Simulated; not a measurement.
Reactions of C3H7FSi, SMILES `C=CC[SiH2]F`.

Program: an electronic-structure code. Geometries: PBE0-D4/def2-TZVP. ΔE: electronic, gas phase. CCSD(T)/CBS is the MP2 limit (def2-TZVPP, def2-QZVPP) plus CCSD(T) − MP2 in def2-TZVPP, frozen cores. This one scheme is used for every species. def2 core potentials past Kr. For In outer-core shells are correlated without core-valence functions, which leaves a few kJ/mol of doubt a bond. One conformer a species, not always the lowest.

Problem. Order these by ΔE at CCSD(T)/CBS, lowest first. (An estimate is asked.)
A. `C=CC[SiH2]F` + H₂O → `O[SiH2]F` + `C=CC`
B. `C=CC[SiH2]F` + `N[SiH](F)F` → `F[SiH2]N[SiH](F)F` + `C=CC`
C. `C=CC[SiH2]F` + `F[SiH](F)S` → `F[SiH2][SiH](F)S` + `C=CCF`
D. `C=CC[SiH2]F` + `[InH3]` → `C=C[CH2][InH2]` + `F[SiH3]`
E. `C=CC[SiH2]F` + `O[Si](O)(O)O` → `C=CO[Si](O)(O)O` + `C[SiH2]F`
F. `C=CC[SiH2]F` + `[F][AlH][NH][SiH3]` → `F[SiH2][AlH][NH][SiH3]` + `C=CCF`

Solution. A (-25.6 kcal/mol), B (-17.7 kcal/mol), D (+1.4 kcal/mol), E (+8.3 kcal/mol), C (+61.1 kcal/mol), F (+69.7 kcal/mol).

Largest T1 diagnostic: 0.014, for `[InH3]`.

Wall times of runs on species here: PBE0-D4/def2-TZVP vibrational analysis (15 runs), 0.8 s to 4.1 min each. They ran on 2 to 4 threads of AMD EPYC 7R13 or Arm Neoverse V1 (where recorded), plus one NVIDIA H100 GPU for one of the runs. Some shared hosts and GPUs; development build.
